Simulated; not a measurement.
Am8+, configuration [Hg] 5f3 6p4. All-electron calculation, Dirac Kohn-Sham, PBE, spin-unpolarised, spherical densities, finite nucleus; open shells are shared between the two j in proportion to 2j + 1; Fermi nuclear charge, rms radius 5.9048 fm. Program: a radial shooting solver on a logarithmic mesh with Libxc functionals.

Spin-orbit splittings of the eigenvalues, e(l+1/2) - e(l-1/2), with zeta = 2 splitting/(2l+1) and mean radii in bohr:

| shell | occ. | splitting (eV) | zeta (eV) | <r> j=l-1/2 | <r> j=l+1/2 |
|---|---|---|---|---|---|
| 2p | 6 | 4494 | 2996 | 0.04333 | 0.05398 |
| 3p | 6 | 1044 | 696.1 | 0.1314 | 0.1505 |
| 3d | 10 | 208.0 | 83.20 | 0.1295 | 0.1351 |
| 4p | 6 | 276.8 | 184.5 | 0.3014 | 0.3386 |
| 4d | 10 | 50.40 | 20.16 | 0.3340 | 0.3450 |
| 4f | 14 | 13.51 | 3.860 | 0.3310 | 0.3363 |
| 5p | 6 | 68.86 | 45.91 | 0.6467 | 0.7235 |
| 5d | 10 | 10.54 | 4.215 | 0.7948 | 0.8200 |
| 5f | 3 | 1.695 | 0.4844 | 1.056 | 1.073 |
| 6p | 4 | 15.46 | 10.30 | 1.381 | 1.533 |

The calculation behind this took 0.17 s on one thread (processor not recorded).
